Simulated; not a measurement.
The numbers below are computed, except where a source is named.
The fermium ion Fm10+, configuration [Rn] 6d2 7s2 (not the ground configuration).

Code: a radial shooting solver on a logarithmic mesh with Libxc functionals. Model: scalar-relativistic Kohn-Sham, BLYP, spin-unpolarised, spherical densities, finite nucleus; Fermi nuclear charge, rms radius 5.89 fm (estimated from 0.836 A^(1/3) + 0.57 fm).

Energy parts (eV):
| part | energy |
|---|---|
| total | -943050.25 |
| kinetic | 1152654.86 |
| electron-nucleus | -2407260.90 |
| Hartree | 326284.57 |
| exchange-correlation | -14728.78 |

Orbitals (lengths in bohr, moments of r in powers of bohr; <r^-3> diverges for s and p1/2):
[
 {"orbital": "1s", "occ.": "2", "eigenvalue (eV)": "-142798.5", "<r^2>": "0.0002050", "<r^-3>": "-", "<r^4>": "1.239e-07", "<r>": "0.01200"},
 {"orbital": "2s", "occ.": "2", "eigenvalue (eV)": "-27784.20", "<r^2>": "0.003027", "<r^-3>": "-", "<r^4>": "0.00001624", "<r>": "0.05032"},
 {"orbital": "2p", "occ.": "6", "eigenvalue (eV)": "-22382.11", "<r^2>": "0.002845", "<r^-3>": "68320", "<r^4>": "0.00001625", "<r>": "0.04811"},
 {"orbital": "3s", "occ.": "2", "eigenvalue (eV)": "-7375.558", "<r^2>": "0.01943", "<r^-3>": "-", "<r^4>": "0.0005707", "<r>": "0.1301"},
 {"orbital": "3p", "occ.": "6", "eigenvalue (eV)": "-5904.010", "<r^2>": "0.02161", "<r^-3>": "17140", "<r^4>": "0.0007304", "<r>": "0.1364"},
 {"orbital": "3d", "occ.": "10", "eigenvalue (eV)": "-4786.836", "<r^2>": "0.01814", "<r^-3>": "1750", "<r^4>": "0.0005716", "<r>": "0.1247"},
 {"orbital": "4s", "occ.": "2", "eigenvalue (eV)": "-2137.370", "<r^2>": "0.08793", "<r^-3>": "-", "<r^4>": "0.01102", "<r>": "0.2792"},
 {"orbital": "4p", "occ.": "6", "eigenvalue (eV)": "-1657.590", "<r^2>": "0.1051", "<r^-3>": "4722", "<r^4>": "0.01601", "<r>": "0.3044"},
 {"orbital": "4d", "occ.": "10", "eigenvalue (eV)": "-1231.805", "<r^2>": "0.1135", "<r^-3>": "447.3", "<r^4>": "0.01959", "<r>": "0.3143"},
 {"orbital": "4f", "occ.": "14", "eigenvalue (eV)": "-802.4108", "<r^2>": "0.1068", "<r^-3>": "103.6", "<r^4>": "0.01960", "<r>": "0.3034"},
 {"orbital": "5s", "occ.": "2", "eigenvalue (eV)": "-662.9856", "<r^2>": "0.3501", "<r^-3>": "-", "<r^4>": "0.1693", "<r>": "0.5600"},
 {"orbital": "5p", "occ.": "6", "eigenvalue (eV)": "-504.9381", "<r^2>": "0.4421", "<r^-3>": "1285", "<r^4>": "0.2729", "<r>": "0.6285"},
 {"orbital": "5d", "occ.": "10", "eigenvalue (eV)": "-352.9542", "<r^2>": "0.5608", "<r^-3>": "108.8", "<r^4>": "0.4524", "<r>": "0.7052"},
 {"orbital": "6s", "occ.": "2", "eigenvalue (eV)": "-240.6989", "<r^2>": "1.300", "<r^-3>": "-", "<r^4>": "2.293", "<r>": "1.083"},
 {"orbital": "6p", "occ.": "6", "eigenvalue (eV)": "-189.0148", "<r^2>": "1.714", "<r^-3>": "353.5", "<r^4>": "4.002", "<r>": "1.243"},
 {"orbital": "6d", "occ.": "2", "eigenvalue (eV)": "-137.6314", "<r^2>": "2.415", "<r^-3>": "27.48", "<r^4>": "8.049", "<r>": "1.472"},
 {"orbital": "7s", "occ.": "2", "eigenvalue (eV)": "-115.0253", "<r^2>": "4.252", "<r^-3>": "-", "<r^4>": "23.94", "<r>": "1.962"},
 {"orbital": "7p", "occ.": "0", "eigenvalue (eV)": "-95.9090", "<r^2>": "5.552", "<r^-3>": "120.9", "<r^4>": "40.77", "<r>": "2.241"},
 {"orbital": "7d", "occ.": "0", "eigenvalue (eV)": "-75.6153", "<r^2>": "7.742", "<r^-3>": "9.996", "<r^4>": "79.37", "<r>": "2.643"}
]

The highest occupied level is 7s at -115.03 eV. The electron density at the nucleus is 1.369e+07 e/bohr^3 (large components only). Summed over all electrons, <r^2> = 38.99 bohr^2, which gives a Langevin (diamagnetic) susceptibility term of -30.9 x 10^-6 cm^3/mol. The density falls to 0.001 e/bohr^3 at r = 3.24 bohr.

Timing: the run behind this needed 0.21 s of wall time on one thread (processor not recorded).
